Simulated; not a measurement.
The numbers below are computed, except where a source is named.
Ir II, configuration [Xe] 4f14 5d7 6s0.75 5f0.25 (fractional occupations, a model configuration).

Code: a radial shooting solver on a logarithmic mesh with Libxc functionals. Model: Dirac Kohn-Sham, PBE, spin-unpolarised, spherical densities, point nucleus; open shells are shared between the two j in proportion to 2j + 1.

Energy parts (hartree):
part                       energy
total                 -17857.5476
kinetic                20357.3634
electron-nucleus      -44799.3252
Hartree                 6933.0501
exchange-correlation    -348.6359

Orbitals (lengths in bohr, moments of r in powers of bohr; r(max) is where P^2 peaks; r(90%) holds 90 % of the orbital's charge):
[
 {"orbital": "1s1/2", "occ.": "2", "eigenvalue (hartree)": "-2794.094", "r(max)": "0.01081", "<r^2>": "0.0004193", "<r^4>": "4.807e-07", "r(90%)": "0.0318", "small-component weight": "8.51e-02"},
 {"orbital": "2s1/2", "occ.": "2", "eigenvalue (hartree)": "-488.7006", "r(max)": "0.06249", "<r^2>": "0.006358", "<r^4>": "0.00007079", "r(90%)": "0.114", "small-component weight": "1.94e-02"},
 {"orbital": "2p1/2", "occ.": "2", "eigenvalue (hartree)": "-468.0895", "r(max)": "0.04620", "<r^2>": "0.004517", "<r^4>": "0.00004232", "r(90%)": "0.100", "small-component weight": "1.95e-02"},
 {"orbital": "2p3/2", "occ.": "4", "eigenvalue (hartree)": "-408.2683", "r(max)": "0.05336", "<r^2>": "0.005710", "<r^4>": "0.00006394", "r(90%)": "0.111", "small-component weight": "1.74e-02"},
 {"orbital": "3s1/2", "occ.": "2", "eigenvalue (hartree)": "-114.5709", "r(max)": "0.1759", "<r^2>": "0.04137", "<r^4>": "0.002590", "r(90%)": "0.279", "small-component weight": "6.44e-03"},
 {"orbital": "3p1/2", "occ.": "2", "eigenvalue (hartree)": "-105.3513", "r(max)": "0.1644", "<r^2>": "0.03783", "<r^4>": "0.002270", "r(90%)": "0.271", "small-component weight": "6.39e-03"},
 {"orbital": "3p3/2", "occ.": "4", "eigenvalue (hartree)": "-92.25273", "r(max)": "0.1790", "<r^2>": "0.04431", "<r^4>": "0.003079", "r(90%)": "0.292", "small-component weight": "5.79e-03"},
 {"orbital": "3d3/2", "occ.": "4", "eigenvalue (hartree)": "-76.88689", "r(max)": "0.1397", "<r^2>": "0.03413", "<r^4>": "0.002061", "r(90%)": "0.265", "small-component weight": "5.68e-03"},
 {"orbital": "3d5/2", "occ.": "6", "eigenvalue (hartree)": "-74.05689", "r(max)": "0.1437", "<r^2>": "0.03590", "<r^4>": "0.002260", "r(90%)": "0.271", "small-component weight": "5.52e-03"},
 {"orbital": "4s1/2", "occ.": "2", "eigenvalue (hartree)": "-24.72684", "r(max)": "0.3977", "<r^2>": "0.2023", "<r^4>": "0.05931", "r(90%)": "0.608", "small-component weight": "2.16e-03"},
 {"orbital": "4p1/2", "occ.": "2", "eigenvalue (hartree)": "-20.83875", "r(max)": "0.3965", "<r^2>": "0.2074", "<r^4>": "0.06396", "r(90%)": "0.620", "small-component weight": "2.06e-03"},
 {"orbital": "4p3/2", "occ.": "4", "eigenvalue (hartree)": "-17.74098", "r(max)": "0.4268", "<r^2>": "0.2411", "<r^4>": "0.08634", "r(90%)": "0.668", "small-component weight": "1.84e-03"},
 {"orbital": "4d3/2", "occ.": "4", "eigenvalue (hartree)": "-11.37537", "r(max)": "0.4211", "<r^2>": "0.2578", "<r^4>": "0.1063", "r(90%)": "0.706", "small-component weight": "1.64e-03"},
 {"orbital": "4d5/2", "occ.": "6", "eigenvalue (hartree)": "-10.80045", "r(max)": "0.4306", "<r^2>": "0.2701", "<r^4>": "0.1166", "r(90%)": "0.722", "small-component weight": "1.58e-03"},
 {"orbital": "5s1/2", "occ.": "2", "eigenvalue (hartree)": "-3.95630", "r(max)": "0.8917", "<r^2>": "1.076", "<r^4>": "1.692", "r(90%)": "1.40", "small-component weight": "5.19e-04"},
 {"orbital": "5p1/2", "occ.": "2", "eigenvalue (hartree)": "-2.73724", "r(max)": "0.9475", "<r^2>": "1.284", "<r^4>": "2.497", "r(90%)": "1.55", "small-component weight": "4.38e-04"},
 {"orbital": "4f5/2", "occ.": "6", "eigenvalue (hartree)": "-2.70620", "r(max)": "0.3928", "<r^2>": "0.3461", "<r^4>": "0.2573", "r(90%)": "0.862", "small-component weight": "1.19e-03"},
 {"orbital": "4f7/2", "occ.": "8", "eigenvalue (hartree)": "-2.59158", "r(max)": "0.3974", "<r^2>": "0.3564", "<r^4>": "0.2739", "r(90%)": "0.875", "small-component weight": "1.17e-03"},
 {"orbital": "5p3/2", "occ.": "4", "eigenvalue (hartree)": "-2.23871", "r(max)": "1.029", "<r^2>": "1.535", "<r^4>": "3.600", "r(90%)": "1.70", "small-component weight": "3.71e-04"},
 {"orbital": "5d3/2", "occ.": "2.8", "eigenvalue (hartree)": "-0.64830", "r(max)": "1.275", "<r^2>": "3.112", "<r^4>": "17.89", "r(90%)": "2.52", "small-component weight": "1.94e-04"},
 {"orbital": "5d5/2", "occ.": "4.2", "eigenvalue (hartree)": "-0.60134", "r(max)": "1.315", "<r^2>": "3.362", "<r^4>": "21.05", "r(90%)": "2.62", "small-component weight": "1.81e-04"},
 {"orbital": "6s1/2", "occ.": "0.75", "eigenvalue (hartree)": "-0.54546", "r(max)": "2.308", "<r^2>": "8.043", "<r^4>": "99.09", "r(90%)": "3.90", "small-component weight": "7.18e-05"},
 {"orbital": "6p1/2", "occ.": "0", "eigenvalue (hartree)": "-0.33228", "r(max)": "2.800", "<r^2>": "12.62", "<r^4>": "254.1", "r(90%)": "4.94", "small-component weight": "4.46e-05"},
 {"orbital": "6p3/2", "occ.": "0", "eigenvalue (hartree)": "-0.29261", "r(max)": "3.092", "<r^2>": "15.22", "<r^4>": "367.9", "r(90%)": "5.41", "small-component weight": "3.70e-05"},
 {"orbital": "7s1/2", "occ.": "0", "eigenvalue (hartree)": "-0.15623", "r(max)": "6.139", "<r^2>": "54.77", "<r^4>": "4398", "r(90%)": "10.1", "small-component weight": "1.27e-05"},
 {"orbital": "5f5/2", "occ.": "0.107143", "eigenvalue (hartree)": "-0.06377", "r(max)": "11.03", "<r^2>": "148.9", "<r^4>": "31630", "r(90%)": "16.5", "small-component weight": "2.06e-06"},
 {"orbital": "5f7/2", "occ.": "0.142857", "eigenvalue (hartree)": "-0.06376", "r(max)": "11.03", "<r^2>": "148.9", "<r^4>": "31640", "r(90%)": "16.5", "small-component weight": "2.06e-06"}
]

The highest occupied level is 5f7/2 at -1.735 eV. The configuration is held as typed, so some empty levels lie below it. Summed over all electrons, <r^2> = 87.05 bohr^2, which gives a Langevin (diamagnetic) susceptibility term of -68.9 x 10^-6 cm^3/mol.

The run behind this took 0.24 s of wall time on one thread (processor not recorded).
